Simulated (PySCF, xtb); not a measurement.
In(Cl)2(Me)(OH2) (CH5Cl2InO), SMILES O.[Cl][In]([CH3])[Cl] (of its parts, which are bonded in the computed structure), neutral, multiplicity 1.

GFN2-xTB in xtb at its own geometry gives an orbital gap of 3.81 eV and a dipole moment of 3.29 D.

The structure is a stationary point at B3LYP-D3(BJ)/def2-SVP. The structure was generated by enumeration; whether it is a known compound was not checked. The def2 effective core potentials stand for the cores of In; spin–orbit coupling is left out.

### Question
What does PBE/def2-TZVP (PySCF) give? (Estimate from the structure and the level; the computed values follow.)

### Answer
gap 4.83 eV (levels -7.02 and -2.20 eV), dipole 2.94 D.
